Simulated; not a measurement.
Consider the redistribution: `O=C[SeH]` + `C[SiH2][Si](F)(F)F` → `C[SiH2][Se]C=O` + `F[SiH](F)F`.

Gas-phase electronic energies from the program, PBE0-D4/def2-TZVP geometries. CCSD(T)/CBS adds triple-zeta CCSD(T) − MP2 to the extrapolated MP2 energy (def2 sets, frozen cores). Functionals use def2-TZVPP. B3LYP here is the variant with VWN-RPA as its local correlation; programs differ in this. For Se outer-core shells are correlated without core-valence functions, which leaves a few kJ/mol of doubt a bond. Scalar relativity is left out up to krypton. One conformer a species, not always the lowest.

```json
{"level": "PBE-D4", "ΔE (kJ/mol)": "-58.6"}
{"level": "r2SCAN-D4", "ΔE (kJ/mol)": "-68.6"}
{"level": "r2SCAN", "ΔE (kJ/mol)": "-68.5"}
{"level": "PBE0", "ΔE (kJ/mol)": "-63.7"}
{"level": "B3LYP", "ΔE (kJ/mol)": "-64.0"}
{"level": "MP2/def2-TZVPP", "ΔE (kJ/mol)": "-85.6"}
{"level": "HF/CBS(def2)", "ΔE (kJ/mol)": "-76.0"}
{"level": "MP2/CBS(def2)", "ΔE (kJ/mol)": "-89.3"}
```

(1) What does CCSD(T)/CBS give? (Estimate.)

Largest T1 diagnostic among the species: 0.015.

Results:

(1) Computed: -76.9 kJ/mol. The listed levels differ from it by 18.3, 8.3, 8.4, 13.2, 12.9, -8.7, 0.9, -12.4 kJ/mol.

From PBE to PBE0 (25 % exact exchange), in def2-TZVPP and without D4, ΔE moves by −5.7 kJ/mol.

CCSD(T)/CBS has its own doubt, a few kJ/mol and more with outer-core shells, so smaller differences from it don't rank the levels.

Wall times of runs on species here (5 to 11 atoms): PBE-D4/def2-TZVPP single point (4 runs), 1.4 to 3.4 s each; r2SCAN-D4/def2-TZVPP single point (4 runs), 3.1 to 6.5 s each; PBE0-D4/def2-TZVP relaxation (4 runs), 9.5 to 42 s each; CCSD(T)/def2-TZVPP single point (4 runs), 25 s to 5.9 min each. They ran on 2 to 4 threads of Arm Neoverse N1 or Arm Neoverse V1 (where recorded). Some hosts were shared, so the times are rough. The program was a development build.
